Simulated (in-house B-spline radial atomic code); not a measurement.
Binding energies in U II (U+)

NIST's tabulated ground configuration is [Rn] 5f3 7s2; each binding energy is the energy of the ion with one electron taken from that subshell, relaxed, less that of the parent. All numbers are computed (Dirac-Hartree-Fock, average of configuration; Fermi nucleus of rms radius 5.8571 fm) with a B-spline radial code for spherical atoms, not measured. Energies include first-order Breit, QED and recoil terms.

| subshell | X-ray name | binding energy (eV) | -ε (eV) | relaxation (eV) |
| --- | --- | --- | --- | --- |
| 1s | K | 115606 | 116447.4 | 105.3 |
| 2s | L1 | 21778.4 | 21943.5 | 63.3 |
| 2p1/2 | L2 | 20962.9 | 21133.6 | 69.2 |
| 3p3/2 | M3 | 4324.3 | 4370.0 | 34.4 |
| 3d3/2 | M4 | 3744.2 | 3790.3 | 38.1 |
| 4s | N1 | 1463.2 | 1485.6 | 17.1 |
| 4p1/2 | N2 | 1296.7 | 1318.8 | 17.3 |
| 4p3/2 | N3 | 1065.6 | 1083.3 | 15.5 |
| 4d3/2 | N4 | 799.5 | 816.4 | 15.8 |
| 4d5/2 | N5 | 757 | 772.8 | 15.3 |
| 5s | O1 | 341.7 | 350.1 | 7.2 |
| 5p1/2 | O2 | 275 | 282.9 | 6.9 |
| 5p3/2 | O3 | 221.1 | 227.6 | 6.1 |
| 5d3/2 | O4 | 120.4 | 125.8 | 5.3 |
| 5d5/2 | O5 | 112.3 | 117.4 | 5.1 |
| 6s | P1 | 63.52 | 65.63 | 1.91 |
| 6p1/2 | P2 | 41.92 | 43.78 | 1.72 |
| 6p3/2 | P3 | 32.58 | 33.92 | 1.31 |
| 5f | - | 14.07 | 16.43 | 2.51 |
| 7s | - | 11.2 | 11.37 | 0.15 |

Relaxation = -ε minus the binding energy without Breit, QED and recoil terms.

Emission lines follow as differences of binding energies, with λ = 12398.42 eV·Å / E:

```tsv
line	holes	energy (eV)	wavelength (Å)
K-L2	1s → 2p1/2	94643.3	0.131
K-M3	1s → 3p3/2	111281.9	0.11141
L2-M4	2p1/2 → 3d3/2	17218.7	0.72006
L1-M3	2s → 3p3/2	17454.1	0.71034
L2-N4	2p1/2 → 4d3/2	20163.4	0.6149
```

(1) What does it cost to remove both a 5p1/2 and a 5d3/2 electron?

Results:

(1) 412.14 eV, which is 16.69 eV more than the two single binding energies together.

Timing: 40 timed runs behind this took 1.6 to 2 s of wall time each (median 1.6 s), on one thread (processor not recorded).
